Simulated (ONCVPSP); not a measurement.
# Pseudopotential generation for protactinium (Pa): ONCV, revPBE, scalar-relativistic.

* Element: Pa
* Generator: ONCVPSP 4.0.1
* Type: optimised norm-conserving Vanderbilt (ONCV)
* Functional: revPBE
* Relativity: scalar-relativistic
* Frozen core: [Xe] 4f14 5d10
* Valence charge: 13
* Reference configuration: 5f3 6s2 6p6 7s2
* Partial waves: 6s+7s: rc 2.20 bohr, ncon 4, nbas 7, qcut 4.2 1/bohr, 2 projectors; 6p: rc 1.75 bohr, ncon 4, nbas 8, qcut 3.7 1/bohr, 1 projector; d scattering state at 0.41 Ha: rc 2.25 bohr, ncon 5, nbas 9, qcut 3.8 1/bohr, 2 projectors, debl 1.1 Ha; 5f: rc 1.40 bohr, ncon 4, nbas 8, qcut 8.2 1/bohr, 2 projectors, debl 1.4 Ha
* Local potential: polynomial inside 0.85 bohr (lpopt 1, dvloc0 0 Ha)
* Core correction: Teter function, fcfact 5.25, rcfact 1.1

In the d channel the program set the typed energies aside and used 0.050, 1.150 Ha.

All-electron outer shells of the reference configuration (revPBE, scalar-relativistic, ld1.x):

```
shell  level (eV)  outermost node (bohr)  outermost maximum (bohr)
   6s      -43.47                   0.80                      1.39
   6p      -20.74                   0.91                      1.67
   7s       -3.79                   1.82                      3.68
   5f       -0.21                   0.45                      1.14
```

Task: Does the generator finish with these settings?

Result: Yes, a potential is produced and its reference levels are reproduced.

Task: Estimate the cutoffs (Ha) at which the residual kinetic energy of the hardest occupied pseudo-wave falls to 1 and 0.1 mHa per electron.

Result: 92 Ha and 258 Ha.

Task: What does a ghost test show?

Result: Ghosts flagged at negative energy: s at -381.4 eV, p at -241.4 eV, d at -22.6 eV (a further GHOST(-) flag falls on a real empty level of the atom); GHOST(+) flagged for s at 97.0 eV. A true bound ghost makes a file unfit for plane-wave use.

Task: Which valence shell sets the plane-wave cutoff?

Result: 5f: 92 Ha for 1 mHa per electron, against 53 Ha for 6p.

4 of 4 tests not solved or not reliable.

Run time: the ONCVPSP run behind this needed 4.8 s of wall time on one thread (processor not recorded).
